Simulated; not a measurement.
Ionisation ladder of nobelium, from No XLV to No LXVI. Each ion is in the ground configuration listed by NIST, and IE = E(next ion) - E(this ion). Method: scalar-relativistic Kohn-Sham, PBEsol, spin-polarised, spherical densities, finite nucleus; open shells are filled with parallel spins first (spin-orbit coupling, left out, can overturn this in heavy ions); Fermi nuclear charge, rms radius 5.9 fm (estimated from 0.836 A^(1/3) + 0.57 fm); computed with a radial shooting solver on a logarithmic mesh with Libxc functionals.

species,configuration,"IE, Delta-SCF (eV)",-e(HOMO) (eV),HOMO,<r> HOMO (bohr),"IE, NIST (eV)",kind,error (eV)
No XLV,[Kr] 4d10 4f12,2245.5,2207.2,4f down,0.276,2110,theory,+135.5
No XLVI,[Kr] 4d10 4f11,2324.5,2285.8,4f down,0.274,2200,theory,+124.5
No XLVII,[Kr] 4d10 4f10,2404.4,2365.3,4f down,0.272,2290,theory,+114.4
No XLVIII,[Kr] 4d10 4f9,2485.2,2445.7,4f down,0.270,2380,theory,+105.2
No XLIX,[Kr] 4d10 4f8,2566.8,2527.0,4f down,0.268,2470,theory,+96.8
No L,[Kr] 4d10 4f7,2669.3,2628.5,4f up,0.265,2570,theory,+99.3
No LI,[Kr] 4d10 4f6,2753.9,2712.7,4f up,0.263,2680,theory,+73.9
No LII,[Kr] 4d10 4f5,2839.5,2797.8,4f up,0.261,2760,theory,+79.5
No LIII,[Kr] 4d10 4f4,2925.9,2883.8,4f up,0.259,2860,theory,+65.9
No LIV,[Kr] 4d10 4f3,3013.2,2970.7,4f up,0.257,2950,theory,+63.2
No LV,[Kr] 4d10 4f2,3101.3,3058.4,4f up,0.255,3050,theory,+51.3
No LVI,[Kr] 4d10 4f1,3190.2,3147.0,4f up,0.253,3140,theory,+50.2
No LVII,[Kr] 4d10,3668.5,3630.7,4d,0.274,3627,theory,+41.5
No LVIII,[Kr] 4d9,3750.9,3712.9,4d down,0.273,3705,theory,+45.9
No LIX,[Kr] 4d8,3833.6,3795.5,4d down,0.271,3790,theory,+43.6
No LX,[Kr] 4d7,3916.6,3878.3,4d down,0.270,3878,theory,+38.6
No LXI,[Kr] 4d6,3999.7,3961.3,4d down,0.269,3962,theory,+37.7
No LXII,[Kr] 4d5,4104.4,4065.0,4d up,0.267,4045,theory,+59.4
No LXIII,[Kr] 4d4,4190.0,4150.4,4d up,0.266,4234,theory,-44.0
No LXIV,[Kr] 4d3,4275.9,4236.1,4d up,0.265,4320,theory,-44.1
No LXV,[Kr] 4d2,4362.1,4322.2,4d up,0.263,4413,theory,-50.9
No LXVI,[Kr] 4d1,4448.4,4408.4,4d up,0.262,4500,theory,-51.6

Reference values: NIST Atomic Spectra Database (exp. = measured, semi-emp. = semi-empirical, theory = theoretical value adopted there). The ionisation energy per charge of the ion left behind rises most, in proportion, at No LVII ([Kr] 4d10), from 56.968 to 64.360 eV. Open shells are spherical and high-spin; term and fine-structure splittings are not resolved. Spin-orbit splitting is averaged out at the scalar-relativistic level.

Time and hardware: 23 timed runs behind this took 0.19 to 0.25 s of wall time each (median 0.22 s), on one thread (processor not recorded).
